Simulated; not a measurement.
Results of a calculation; reference values are marked as such.
Species: Gd IV. Configuration: [Xe] 4f7.

Code: a radial shooting solver on a logarithmic mesh with Libxc functionals. Model: scalar-relativistic Kohn-Sham, PBE, spin-polarised, spherical densities, point nucleus; open shells are filled with parallel spins first (spin-orbit coupling, left out, can overturn this in heavy ions).

Energy parts (eV):
total: -306673.69
kinetic: 329338.09
electron-nucleus: -746621.19
Hartree: 117365.67
exchange-correlation: -6756.27

Orbitals (lengths in bohr, moments of r in powers of bohr; <r^-3> diverges for s and p1/2):
orbital  occ.  eigenvalue (eV)  <r^-3>
1s up       1        -50129.23       -
1s down     1        -50129.23       -
2s up       1        -8297.158       -
2s down     1        -8297.110       -
2p up       3        -7385.735   11430
2p down     3        -7385.703   11430
3s up       1        -1859.256       -
3s down     1        -1856.623       -
3p up       3        -1576.949    2394
3p down     3        -1574.329    2400
3d up       5        -1204.222   322.9
3d down     5        -1202.215   323.7
4s up       1        -396.4738       -
4s down     1        -390.3110       -
4p up       3        -303.4510   534.7
4p down     3        -297.3304   533.8
4d up       5        -174.8125   60.34
4d down     5        -168.7531   60.10
5s up       1         -75.8798       -
5s down     1         -72.7368       -
5p up       3         -52.7435   77.81
5p down     3         -50.4234   72.33
4f up       7         -35.5933   8.255
4f down     0         -30.1875   7.874
5d up       0         -25.1113   4.911
5d down     0         -24.0548   4.392
6s up       0         -22.7347       -
6s down     0         -22.1959       -

The highest occupied level is 4f up at -35.593 eV. The density falls to 0.001 e/bohr^3 at r = 3.25 bohr. Summed over all electrons, <r^2> = 35.13 bohr^2, which gives a Langevin (diamagnetic) susceptibility term of -27.8 x 10^-6 cm^3/mol.

Time and hardware: the run behind this took 0.29 s on one thread (processor not recorded).
